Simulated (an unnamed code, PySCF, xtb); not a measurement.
Reaction R1 → P1, each structure at its B3LYP-D3(BJ)/def2-TZVP stationary point, reached from a drawn start; harmonic modes at that level show minima.
P1, CH4O2 (SMILES OCO) (charge 0, multiplicity 1, Z-matrix in Å and degrees):
```
C
H 1 1.0928
H 1 1.0928 2 109.93
O 1 1.4063 2 105.14 3 120.65
H 4 0.9650 1 108.19 2 -176.05
O 1 1.4063 2 111.93 3 -116.46
H 6 0.9650 1 108.19 2 -56.73
```
R1, CH4O2 (SMILES C=O.O) (charge 0, multiplicity 1):
```xyz
7

C     -0.062     0.039     1.269
O      1.139     0.069     1.278
H     -0.625    -0.911     1.342
H     -0.674     0.955     1.193
O     -0.227     0.146    -1.547
H     -0.254    -0.535    -2.227
H      0.703     0.236    -1.308
```

P less R. No zero-point or thermal terms. One arrangement of each flexible species, with no search for the lowest. No counterpoise correction.

Cores are frozen in the correlated methods.

Run with the unnamed code; PySCF for the D3/D4 terms; xtb for the GFN methods. No computed number here is a measurement.

```
level                         reaction energy (kcal/mol)
----------------------------  --------------------------
GFN1-xTB                                          -29.77
PBE-D3(BJ)/def2-TZVPPD                            -12.60
CAM-B3LYP-D3(BJ)/def2-TZVPPD                      -12.87
CAM-B3LYP-D4/def2-TZVPPD                          -12.95
B2PLYP-D4/def2-TZVPPD                             -10.20
MP2/aug-cc-pVTZ                                   -11.20
SCS-MP2/aug-cc-pVTZ                                -9.80
CCSD/aug-cc-pVTZ                                     [?]
CCSD(T)/aug-cc-pVDZ                                  [?]
```

Question: Some entries are withheld; supply them.

Answer: 
- CCSD/aug-cc-pVTZ, reaction energy (kcal/mol): -11.46
- CCSD(T)/aug-cc-pVDZ, reaction energy (kcal/mol): -9.55
